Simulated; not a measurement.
Reactions of `CC(C)[O][GaH][OH]`.

Computed with an electronic-structure code on PBE0-D4/def2-TZVP structures; ΔE is electronic, products minus reactants. CCSD(T)/CBS adds triple-zeta CCSD(T) − MP2 to the extrapolated MP2 energy (def2 sets, frozen cores). This one scheme is used for every species, atoms too. Functionals use def2-TZVPP. B3LYP here is the variant with VWN-RPA as its local correlation; programs differ in this. Open shells (•) are unrestricted, without spin–orbit coupling. Spin–orbit coupling would lower the free atoms: a little for C, O; clearly for Ga. Bonds to Ga are less sure, by a few kJ/mol each and by 10 to 20 or more in all where they break to atoms, as the def2 sets lack core-valence functions. Scalar relativity is left out up to krypton. One conformer a species, not always the lowest. Close contacts that the SMILES don't draw, and that count in the energies: Cl···B 2.18 Å in `[AlH2][BH]CCl`.

```tsv
reaction	CCSD/CBS(def2) (kcal/mol)	MP2/CBS(def2) (kcal/mol)	B3LYP-D4 (kcal/mol)	HF/CBS(def2) (kcal/mol)	CCSD(T)/CBS(def2) (kcal/mol)
`CC(C)[O][GaH][OH]` → `[OH][GaH2]` + acetone	32.1	35.0	28.3	22.5	32.6
`CC(C)[O][GaH][OH]` + HCl → `CC(C)[O][GaH][Cl]` + H₂O	-15.4	-15.8	-15.6	-16.5	-15.3
`CC(C)[O][GaH][OH]` + `F[Si](F)(F)[SiH3]` → `[OH][GaH][Si](F)(F)F` + `CC(C)O[SiH3]`	-8.8	-8.6	-9.5	-11.2	-8.1
`CC(C)[O][GaH][OH]` + H–F → `CC(C)[O][GaH][F]` + H₂O	-7.6	-6.9	-9.1	-10.5	-7.4
`CC(C)[O][GaH][OH]` + `[AlH2][BH]CCl` → `CC(C)[O][GaH][Cl]` + `OC[BH][AlH2]`	-6.4	-2.6	-7.6	-13.9	-4.7
`CC(C)[O][GaH][OH]` + `N#[C][GaH][Cl]` → `N#[C][GaH][OH]` + `CC(C)[O][GaH][Cl]`	-1.9	-2.2	-2.5	-1.3	-2.1
`CC(C)[O][GaH][OH]` → 3 C• + Ga• + 9 H• + 2 O•	1327.7	1369.1	1337.0	977.3	1346.9
`CC(C)[O][GaH][OH]` → `C[CH](C)[Ga]([OH])[OH]`	-13.5	-15.6	-10.9	-8.0	-13.6
`CC(C)[O][GaH][OH]` + `CCC(C)F` → `CC(C)[O][GaH][F]` + `CCC(C)O`	-5.0	-5.7	-5.4	-5.0	-5.2
```

Largest T1 diagnostic: 0.015, for `N#[C][GaH][OH]`.

Wall times of runs on species here (2 to 15 atoms): PBE0-D4/def2-TZVPP single point (18 runs), 0.15 to 13 s each on 2 to 4 threads, plus one NVIDIA H100 GPU for 4 of the runs; PBE0-D4/def2-TZVP vibrational analysis (14 runs), 0.8 s to 5.5 min each on 2 to 4 threads. They ran on various AMD EPYC, Arm Neoverse and Intel Xeon processors (where recorded). Some hosts and some GPUs were shared, and the program was a development build.
